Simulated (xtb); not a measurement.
xtb input (GFN2-xTB):

```bash
xtb mol.xyz --gfn 2 --ohess tight --chrg 0 --uhf 1
```
mol.xyz:
```
10

C     -0.73818841    -1.32288258    -0.32039430
B     -0.01398051    -0.04424720     0.01705911
N     -0.60287053     1.03845562     0.77089781
N      1.34852865     0.13964970    -0.46347551
H     -1.81392411    -1.45797956     0.03198755
H     -0.30292935    -2.07610041    -0.88100026
H     -0.21027468     1.89636331     1.04177670
H     -1.57583954     0.88503903     1.11803032
H      1.77951081    -0.49373201    -1.05500383
H      1.89320133     1.01926446    -0.34112850
```

Output:

```
           -------------------------------------------------
          |                Calculation Setup                |
           -------------------------------------------------

           -------------------------------------------------
          |                 G F N 2 - x T B                 |
           -------------------------------------------------

        Reference                      10.1021/acs.jctc.8b01176
      * Hamiltonian:
        H0-scaling (s, p, d)           1.850000    2.230000    2.230000
        zeta-weighting                 0.500000
      * Dispersion:
        s8                             2.700000
        a1                             0.520000
        a2                             5.000000
        s9                             5.000000
      * Repulsion:
        kExp                           1.500000    1.000000
        rExp                           1.000000
      * Coulomb:
        alpha                          2.000000
        third order                    shell-resolved
        anisotropic                    true
        a3                             3.000000
        a5                             4.000000
        cn-shift                       1.200000
        cn-exp                         4.000000
        max-rad                        5.000000

          ...................................................
          :                      SETUP                      :
          :.................................................:
          :  # basis functions                  22          :
          :  # atomic orbitals                  22          :
          :  # shells                           14          :
          :  # electrons                        23          :
          :  max. iterations                   250          :
          :  Hamiltonian                  GFN2-xTB          :
          :  restarted?                      false          :
          :  GBSA solvation                  false          :
          :  PC potential                    false          :
          :  electronic temp.          300.0000000     K    :
          :  accuracy                    1.0000000          :
          :  -> integral cutoff          0.2500000E+02      :
          :  -> integral neglect         0.1000000E-07      :
          :  -> SCF convergence          0.1000000E-05 Eh   :
          :  -> wf. convergence          0.1000000E-03 e    :
          :  Broyden damping             0.4000000          :
          :  net charge                          0          :
          :  unpaired electrons                  1          :
          ...................................................

 iter      E             dE          RMSdq      gap      omega  full diag
   1    -12.2565372 -0.122565E+02  0.621E+00    7.68       0.0  T
   2    -12.3494869 -0.929498E-01  0.485E+00    4.88       1.0  T
   3    -12.3772017 -0.277148E-01  0.238E+00    6.46       1.0  T
   4    -12.3758987  0.130307E-02  0.892E-01    6.02       1.0  T
   5    -12.3875369 -0.116382E-01  0.265E-01    6.17       1.0  T
   6    -12.3872788  0.258108E-03  0.224E-01    6.21       1.0  T
[...]
     2   5 B        3   7 N                                       1.4168848
Molecule has the following symmetry elements: (C2) 2*(sigma)
It seems to be the C2v point group
     2   5 B        4   7 N                                       1.4168557
     1   6 C        5   1 H                                       1.0775020
     1   6 C        6   1 H                                       1.0775304
     3   7 N        7   1 H                                       1.0037735
     3   7 N        8   1 H                                       1.0025383 (min)
     4   7 N        9   1 H                                       1.0025969
     4   7 N       10   1 H                                       1.0038325

 * 4 distinct bonds (by element types)

   Z      Z             #   av. dist./Å        max./Å        min./Å
   1 H    6 C           2     1.0775162     1.0775304     1.0775020
   5 B    6 C           1     1.5196990     1.5196990     1.5196990
   1 H    7 N           4     1.0031853     1.0038325     1.0025383
   5 B    7 N           2     1.4168703     1.4168848     1.4168557

           -------------------------------------------------
          |               Frequency Printout                |
           -------------------------------------------------
 projected vibrational frequencies (cm⁻¹)
eigval :       -0.00    -0.00     0.00     0.00     0.00     0.00
eigval :      258.54   300.91   324.64   348.09   391.81   419.83
eigval :      437.25   485.66   676.44   759.47   827.97   838.46
eigval :      865.07  1287.28  1340.04  1435.82  1527.27  1535.63
eigval :     3092.24  3119.17  3517.20  3519.46  3563.78  3568.81
 reduced masses (amu)
   1: 10.84   2: 11.70   3: 10.81   4: 11.17   5:  9.94   6: 10.81   7:  2.54   8:  7.93
   9:  2.73  10:  8.05  11:  2.63  12:  6.53  13:  1.02  14:  4.52  15:  5.00  16:  3.07
  17: 10.04  18:  5.23  19:  6.85  20:  9.59  21:  9.60  22:  3.03  23:  3.59  24:  2.61
  25:  1.49  26:  2.09  27:  1.53  28:  1.53  29:  2.11  30:  2.09
 IR intensities (km·mol⁻¹)
   1:  0.32   2:  0.09   3:  0.19   4:  0.02   5:  0.56   6:  0.63   7:  0.01   8:  0.86
   9:  0.00  10:  1.35  11:306.73  12:143.24  13:  0.04  14:  1.90  15: 55.26  16:  0.90
  17:  8.44  18:  3.60  19: 23.34  20:103.16  21:219.12  22:  4.75  23:112.29  24: 20.58
  25: 36.20  26: 66.53  27:  1.41  28:  1.64  29:  0.08  30:  4.82
 Raman intensities (Ä⁴*amu⁻¹)
   1:  0.00   2:  0.00   3:  0.00   4:  0.00   5:  0.00   6:  0.00   7:  0.00   8:  0.00
   9:  0.00  10:  0.00  11:  0.00  12:  0.00  13:  0.00  14:  0.00  15:  0.00  16:  0.00
  17:  0.00  18:  0.00  19:  0.00  20:  0.00  21:  0.00  22:  0.00  23:  0.00  24:  0.00
  25:  0.00  26:  0.00  27:  0.00  28:  0.00  29:  0.00  30:  0.00
 output can be read by thermo (or use thermo option).
 writing <g98.out> molden fake output.
 recommended (thermochemical) frequency scaling factor: 1.0
           -------------------------------------------------
          |             Thermodynamic Functions             |
           -------------------------------------------------

c2v symmetry found (for desy threshold:  0.10E+00) used in thermo

          ...................................................
          :                      SETUP                      :
          :.................................................:
          :  # frequencies                          24      :
          :  # imaginary freq.                       0      :
          :  linear?                             false      :
          :  only rotor calc.                    false      :
          :  symmetry                              c2v      :
          :  rotational number                       2      :
          :  scaling factor                  1.0000000      :
          :  rotor cutoff                   50.0000000 cm⁻¹ :
          :  imag. cutoff                  -20.0000000 cm⁻¹ :
          :.................................................:

    mode    ω/cm⁻¹     T·S(HO)/kcal·mol⁻¹    T·S(FR)/kcal·mol⁻¹   T·S(vib)
   ------------------------------------------------------------------------
       1    258.54    -0.49840 ( 99.86%)    -0.56956 (  0.14%)    -0.49849
   ------------------------------------------------------------------------
Note: The following floating-point exceptions are signalling: IEEE_UNDERFLOW_FLAG IEEE_DENORMAL
normal termination of xtb

   temp. (K)  partition function   enthalpy   heat capacity  entropy
                                   cal/mol     cal/K/mol   cal/K/mol   J/K/mol
 298.15  VIB   5.49                 2017.529     16.061     10.153
         ROT  0.229E+05              888.752      2.981     22.933
         INT  0.126E+06             2906.281     19.042     33.087
         TR   0.415E+27             1481.254      4.968     38.019
         TOT                        4387.5354    24.0098    71.1056   297.5058

       T/K    H(0)-H(T)+PV         H(T)/Eh          T*S/Eh         G(T)/Eh
   ------------------------------------------------------------------------
    298.15    0.699198E-02    0.854540E-01    0.337846E-01    0.516694E-01
   ------------------------------------------------------------------------

         :::::::::::::::::::::::::::::::::::::::::::::::::::::
         ::                  THERMODYNAMIC                  ::
         :::::::::::::::::::::::::::::::::::::::::::::::::::::
         :: total free energy         -12.182290820625 Eh   ::
         ::.................................................::
         :: total energy              -12.233960259666 Eh   ::
         :: zero point energy           0.078462012750 Eh   ::
         :: G(RRHO) w/o ZPVE           -0.026792573709 Eh   ::
         :: G(RRHO) contrib.            0.051669439041 Eh   ::
         :::::::::::::::::::::::::::::::::::::::::::::::::::::

optimized geometry written to: xtbopt.xyz

           -------------------------------------------------
          | TOTAL ENERGY              -12.233960259666 Eh   |
          | TOTAL ENTHALPY            -12.148506264162 Eh   |
          | TOTAL FREE ENERGY         -12.182290820625 Eh   |
          | GRADIENT NORM               0.000227808663 Eh/α |
          | HOMO-LUMO GAP               6.361846063652 eV   |
           -------------------------------------------------

------------------------------------------------------------------------
------------------------------------------------------------------------
 total:
 SCF:
 ANC optimizer:
 analytical hessian:
```
